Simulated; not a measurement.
Reactions of `[CH3][InH][Cl]`.

Gas-phase electronic energies from the program, PBE0-D4/def2-TZVP geometries. CCSD(T)/CBS adds triple-zeta CCSD(T) − MP2 to the extrapolated MP2 energy (def2 sets, frozen cores). This one scheme is used for every species. DFT in def2-TZVPP. Elements past krypton have def2 core potentials. For Ga, Ge, In outer-core shells are correlated without core-valence functions, which leaves a few kJ/mol of doubt a bond. Scalar relativity is left out up to krypton. One conformer a species, not always the lowest.

| reaction | PBE-D4 (kJ/mol) | ωB97X-V (kJ/mol) | CCSD(T)/CBS(def2) (kJ/mol) |
| --- | --- | --- | --- |
| `[CH3][InH][Cl]` + `N=CC[SiH3]` → `[CH3][InH][CH2][SiH3]` + `N=CCl` | 153 | 165 | 162 |
| `[CH3][InH][Cl]` + `CN[SiH2][GaH2]` → `C[NH][In]([CH3])[Cl]` + `[SiH3][GaH2]` | 26 | 28 | 21 |
| `[CH3][InH][Cl]` + `C=C(F)BS` → `C=[C](F)[InH][CH3]` + `SBCl` | 92 | 93 | 93 |
| `[CH3][InH][Cl]` + `F[SiH](F)[GeH3]` → `[Cl][InH][GeH3]` + `C[SiH](F)F` | -74 | -78 | -79 |
| `[CH3][InH][Cl]` + `N=C=O` → `O=C=[N][InH][Cl]` + CH₄ | -73 | -85 | -86 |
| `[CH3][InH][Cl]` + `N#C[SiH2]C#N` → `[CH3][In]([Cl])[C]#N` + `N#C[SiH3]` | -9 | -17 | -17 |
| `[CH3][InH][Cl]` + `[OH][Ga]([F])[O][SiH3]` → `[CH3][In]([OH])[Cl]` + `[F][GaH][O][SiH3]` | 10 | 15 | 11 |
| `[CH3][InH][Cl]` + ethanol → `CC[O][InH][Cl]` + CH₄ | -52 | -52 | -55 |
| `[CH3][InH][Cl]` + ethanol → `CC[O][InH][CH3]` + HCl | 93 | 99 | 92 |

Largest T1 diagnostic: 0.018, for `N=C=O`.

Wall-clock times of runs on species here (2 to 14 atoms): PBE-D4/def2-TZVPP single point (26 runs), 0.25 to 11 s each on 2 to 4 threads, plus one NVIDIA H100 GPU for 2 of the runs; PBE0-D4/def2-TZVP vibrational analysis (24 runs), 1.5 s to 3.2 min each on 2 to 4 threads, plus one NVIDIA H100 GPU for 4 of the runs. They ran on various AMD EPYC, Arm Neoverse and Intel Xeon processors (where recorded). Some hosts and some GPUs were shared, and the program was a development build.
